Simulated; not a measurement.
Results of a calculation; reference values are marked as such.
All-electron atom: Pm II in [Kr] 4d10 4f5 5s2 5p5 6s1 5d1 (not the ground configuration).

Level of theory: scalar-relativistic Kohn-Sham, PBEsol, spin-polarised, spherical densities, finite nucleus; open shells are filled with parallel spins first (spin-orbit coupling, left out, can overturn this in heavy ions); Fermi nuclear charge, rms radius 4.962 fm (a radial shooting solver on a logarithmic mesh with Libxc functionals).

Energy parts (eV):
| part | energy |
|---|---|
| total | -272538.48 |
| kinetic | 290634.98 |
| electron-nucleus | -662285.45 |
| Hartree | 105234.80 |
| exchange-correlation | -6122.82 |

Orbitals (lengths in bohr, moments of r in powers of bohr; <r^-3> diverges for s and p1/2):
orbital,occ.,eigenvalue (eV),<r^2>,<1/r>,<r>,<r^-3>
1s up,1,-45006.65,0.0007322,67.39,0.02319,-
1s down,1,-45006.57,0.0007322,67.39,0.02319,-
2s up,1,-7324.764,0.01157,15.59,0.09899,-
2s down,1,-7324.666,0.01157,15.59,0.09899,-
2p up,3,-6543.606,0.009264,14.66,0.08712,9572
2p down,3,-6543.504,0.009264,14.66,0.08712,9572
3s up,1,-1603.858,0.07766,5.690,0.2607,-
3s down,1,-1602.298,0.07756,5.694,0.2606,-
3p up,3,-1358.517,0.07772,5.371,0.2590,1962
3p down,3,-1356.958,0.07760,5.375,0.2588,1966
3d up,5,-1021.716,0.06576,5.098,0.2364,267.3
3d down,5,-1020.484,0.06562,5.102,0.2361,267.8
4s up,1,-326.7516,0.3973,2.386,0.5933,-
4s down,1,-322.8117,0.3969,2.387,0.5931,-
4p up,3,-246.2563,0.4491,2.197,0.6283,430.2
4p down,3,-242.2987,0.4485,2.197,0.6280,430.2
4d up,5,-132.5489,0.5510,1.923,0.6890,48.38
4d down,5,-128.5357,0.5503,1.924,0.6885,48.41
4f up,5,-11.9271,1.365,1.329,1.010,5.659
4f down,0,-8.0067,1.497,1.308,1.044,5.533
5s up,1,-51.3948,2.287,0.9287,1.426,-
5s down,1,-47.8339,2.327,0.9193,1.438,-
5p up,3,-31.7644,3.130,0.7868,1.661,60.07
5p down,2,-28.5765,3.219,0.7746,1.684,57.63
5d up,1,-9.1788,8.001,0.4960,2.608,3.052
5d down,0,-6.8165,8.806,0.4740,2.729,2.695
6s up,1,-9.4327,15.56,0.3387,3.728,-
6p up,0,-5.9218,24.55,0.2694,4.671,6.805

The highest occupied level is 5d up at -9.179 eV. Summed over all electrons, <r^2> = 61.18 bohr^2, which gives a Langevin (diamagnetic) susceptibility term of -48.5 x 10^-6 cm^3/mol. The electron density at the nucleus is 5.131e+05 e/bohr^3 (large components only). The spin density at the nucleus is 26.93 e/bohr^3 (1s -0.28, 2s -0.46, 3s -8.17, 4s 0.18, 5s 5.80, 6s 29.86). The density falls to 0.001 e/bohr^3 at r = 4.65 bohr.

Timing: the calculation behind this took 0.27 s of wall time on one thread (processor not recorded).
